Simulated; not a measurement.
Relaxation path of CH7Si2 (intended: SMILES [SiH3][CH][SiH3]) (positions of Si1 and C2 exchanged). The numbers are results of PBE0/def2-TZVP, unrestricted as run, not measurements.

Starting geometry, after the exchange:
```xyz
10

Si     0.0752    -0.3587    -0.5397
C      1.6544     0.2120     0.2622
Si    -1.6849    -0.0656    -0.0136
H      2.7363    -0.7184    -0.0753
H      2.0169     1.5481    -0.2327
H      1.4939     0.2779     1.7151
H      0.1948    -0.9251    -1.4575
H     -2.4481    -1.3147    -0.1375
H     -2.3116     0.9367    -0.8894
H     -1.7270     0.4079     1.3683
```
Charge 0, spin multiplicity 2.

Energy above the end point at the optimiser's evaluations (trial steps that it rejected included):

```
evaluation | kcal/mol
        1 | ############################## 203.52
        3 | #### 29.65
        4 | # 9.67
        6 |  1.03
        7 |  0.52
        9 |  0.34
       10 |  0.23
       12 |  0.12
       13 |  0.04
       15 |  0.01
       16 |  0.00
       18 |  0.00
```

Distances along the way (Å):

```
evaluation  Si1–H4  Si1–H5  Si1–H6  C2–Si3
----------  ------  ------  ------  ------
1             2.73    2.74    2.74    3.36
4             2.44    2.53    2.50    3.58
7             2.49    2.50    2.48    3.57
11            2.48    2.50    2.49    3.57
14            2.48    2.49    2.49    3.57
18            2.48    2.49    2.49    3.57
```

Outcome: it relaxes to the isomer with SMILES C[SiH][SiH3]; minimum (C1). The exchange had already put three H atoms on C2 and Si1 next to Si3, so no atom migrates during the relaxation. The intended structure (SMILES [SiH3][CH][SiH3]) lies 14.2 kcal/mol higher at this level. <S²> = 0.75.
